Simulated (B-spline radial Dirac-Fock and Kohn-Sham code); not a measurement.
## Auger decay of the M4 hole in Cm⁷⁺

System: Cm⁷⁺, 1s2 2s2 2p6 3s2 3p6 3d10 4s2 4p6 4d10 4f14 5s2 5p6 5d10 5f5 6s2 6p4.

Calculated with a B-spline atomic structure program, using one-electron (LDA, Dirac) transition rates at Dirac-Fock energies. Kinetic energies are configuration averages from the vacuum level; the two-hole energies are estimated from single-hole states.

| transition | kinetic energy (eV) | width (meV) | share (%) |
| --- | --- | --- | --- |
| M4-M5O6 | 90.60 | 89.4 | 2.4 |
| M4-N1N4 | 1459.6 | 111 | 3.0 |
| M4-N2N4 | 1646.7 | 101 | 2.7 |
| M4-N1N6 | 1893.6 | 69.1 | 1.8 |
| M4-N3N4 | 1938.9 | 189 | 5.0 |
| M4-N2N6 | 2077.7 | 54.8 | 1.5 |
| M4-N2N7 | 2089.8 | 31.2 | 0.8 |
| M4-N4N4 | 2227.7 | 178 | 4.7 |
| M4-N4N5 | 2280.9 | 347 | 9.2 |
| M4-N4N6 | 2666.0 | 223 | 5.9 |
| M4-N4N7 | 2676.5 | 261 | 6.9 |
| M4-N5N6 | 2716.6 | 268 | 7.1 |
| M4-N4O1 | 2776.9 | 26.4 | 0.7 |
| M4-N4O3 | – | 45.9 | 1.2 |
| M4-N4O4 | 3044.6 | 61.5 | 1.6 |
| M4-N4O5 | 3055.6 | 70.5 | 1.9 |
| M4-N5O4 | 3097.5 | 47.5 | 1.3 |
| M4-N6N6 | 3098.5 | 267 | 7.1 |
| M4-N6N7 | 3111.4 | 762 | 20.2 |
| M4-N6O4 | 3480.3 | 33.8 | 0.9 |
| M4-N6O5 | 3491.7 | 51.6 | 1.4 |
| M4-N7O4 | 3494.0 | 32.2 | 0.9 |
| M4-N6O7 | 3617.1 | 33.1 | 0.9 |
| M4-N7O6 | 3629.4 | 26.4 | 0.7 |

A dash stands for an energy that rests on an unreliable hole state.

The listed channels hold 90 % of the non-radiative rate. Summed by principal shells, of 3.77 eV in all: MNN 78.8 %, MNO 16.6 %, MMO 2.6 %, MOO 1.0 %, MNP 0.7 %, MMP 0.3 %.
